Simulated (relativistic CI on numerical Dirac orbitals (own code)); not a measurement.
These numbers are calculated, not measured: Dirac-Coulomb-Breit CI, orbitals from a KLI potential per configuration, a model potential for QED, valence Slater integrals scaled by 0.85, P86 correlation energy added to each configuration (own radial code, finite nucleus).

CI space (outside the closed core [Rn] 5f14 6d10): 7s²7p⁵, 7s²7p⁴7d, 7s²7p⁴8s, 7s7p⁶, 7s²7p⁴8p, 7s²7p⁴9s, 7s²7p⁴8d, 7s²7p⁴9p, 7s²7p⁴10s, 7s²7p⁴7f, 7s²7p⁴6f, 7s²7p⁴9d, 7s²7p⁴5g, 7s²7p⁴10p, 7s²7p⁴8f, 7s7p⁵7d, 7s²7p³7d², 7s²7p²7d³, 7s²7p²7d²8s, 7s²7p²7d²8p, 7s²7p²7d²9s, 7s²7p²7d²8d, 7s²7p³6f², 7s²7p²6f²7d, 7s²7p²6f²8s, 7s²7p²6f²8p, 7s²7p²6f²9s, 7s²7p²6f²8d. Double excitations out of closed p, d and f shells are left out; levels of such configurations are missing from the list, as are those of other unlisted configurations, and high levels can miss mixing partners. These lack a partner that the ground configuration has and come out too high: 7s²7p⁴9p, 7s²7p⁴10s, 7s²7p⁴7f, 7s²7p⁴6f, 7s²7p⁴9d.

Correlation outside the listed configurations is missing or only estimated: errors of thousands of cm⁻¹ between configurations and terms are usual at this charge. Rates and lifetimes follow the computed energies and can be off by large factors. The fine structure of a lone outer electron comes out too small, for d and f at times inverted, and misplaced configurations move strength between like terms.

Outline of the computed level scheme of Og II. Lowest level of each configuration: 7s²7p⁵ ²P°3/2 at 0.0000 eV; 7s²7p⁴8s ⁴P5/2 at 6.1157 eV; 7s²7p⁴8p ⁴P°3/2 at 8.9144 eV; 7s²7p⁴7d ²D3/2 at 8.9459 eV; 7s²7p⁴9s ⁴P5/2 at 11.5126 eV; 7s²7p⁴6f ⁴F°9/2 at 12.4620 eV; 7s²7p⁴8d ⁴D3/2 at 12.4760 eV; 7s²7p⁴9p ²D°5/2 at 12.5954 eV.

Some strong electric-dipole decays among the lowest 45 levels: 7s²7p⁴7d ²D3/2 → 7s²7p⁵ ²P°3/2 (2.2e+09 s⁻¹); 7s²7p⁴7d ²D5/2 → 7s²7p⁵ ²P°3/2 (2.1e+09 s⁻¹); 7s²7p⁴7d ²D5/2 → 7s²7p⁵ ²P°3/2 (1.9e+09 s⁻¹); 7s²7p⁴7d ⁴P1/2 → 7s²7p⁵ ²P°3/2 (1.2e+09 s⁻¹); 7s²7p⁴7d ²D3/2 → 7s²7p⁵ ²P°3/2 (1.0e+09 s⁻¹); 7s²7p⁴8s ²S1/2 → 7s²7p⁵ ²P°3/2 (1.0e+09 s⁻¹); 7s²7p⁴8d ⁴P1/2 → 7s²7p⁵ ²P°3/2 (7.5e+08 s⁻¹); 7s²7p⁴8s ²P3/2 → 7s²7p⁵ ²P°3/2 (6.1e+08 s⁻¹).

Rates of lines that live on the mixing of spin multiplicities can be off by large factors.

LS names give the leading component of a level, which can be under half, so a name can repeat, a term be missing and a line seem to break the LS rules.

The calculation behind this needed 15 s of wall time on one thread of Intel Xeon Platinum 8375C (Ice Lake). The host was shared with other jobs, which can slow a run.
